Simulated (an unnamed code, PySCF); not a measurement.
C2H6O2, charge -1, doublet, at the geometry of the source list (a state made from the parent by changing its charge; the spin is typed, not shown lowest) (in this run its highest filled SCF level lies above zero, so its values depend strongly on the basis, on diffuse functions most of all). Base run: B3LYP/STO-3G (PySCF).

The PySCF input:
```python
from pyscf import gto, scf, dft

mol = gto.Mole()
mol.atom = '''
    O     1.30260000   -0.68770000    0.16370000
    C     0.54770000    0.48680000   -0.07300000
    C    -0.89320000    0.05090000   -0.34010000
    O    -1.44480000   -0.61330000    0.76470000
    H     2.21430000   -0.44810000    0.34940000
    H     0.57520000    1.14410000    0.80610000
    H     0.93500000    1.03380000   -0.94260000
    H    -1.51960000    0.92540000   -0.52550000
    H    -0.90580000   -0.59780000   -1.22740000
    H    -0.81140000   -1.29420000    1.02450000
'''
mol.basis = 'sto-3g'
mol.charge = -1
mol.spin = 1
mol.verbose = 4
mol.build()

mf = dft.UKS(mol)
mf.xc = 'b3lyp'
mf.kernel()
```

The same geometry, method and basis name were run in the unnamed code and PySCF, at each program's defaults and at the settings that a row names. The base is PySCF at its defaults. Differences at the defaults can come from grids, fitting, cores and function types together.

```json
[
 {"code and settings": "PySCF, defaults (exact integrals, its default grid, spherical functions)", "ΔE vs base (mEh)": "0.000", "basis functions": "26", "E (Eh)": "-226.74574", "SCF cycles": "12"},
 {"code and settings": "unnamed code, defaults (factorised integrals, its default grid, spherical functions)", "ΔE vs base (mEh)": "-0.002", "basis functions": "26", "E (Eh)": "-226.74574", "SCF cycles": "-"},
 {"code and settings": "PySCF, density fitting with def2-universal-jkfit", "ΔE vs base (mEh)": "-1.296", "basis functions": "26", "E (Eh)": "-226.74703", "SCF cycles": "12"},
 {"code and settings": "PySCF, fine grid", "ΔE vs base (mEh)": "-0.004", "basis functions": "26", "E (Eh)": "-226.74574", "SCF cycles": "12"},
 {"code and settings": "unnamed code, high accuracy", "ΔE vs base (mEh)": "-0.004", "basis functions": "26", "E (Eh)": "-226.74574", "SCF cycles": "-"}
]
```

Open shells are given as the SCF converged; they aren't shown to be the lowest states, and a large step between rows can be another state.
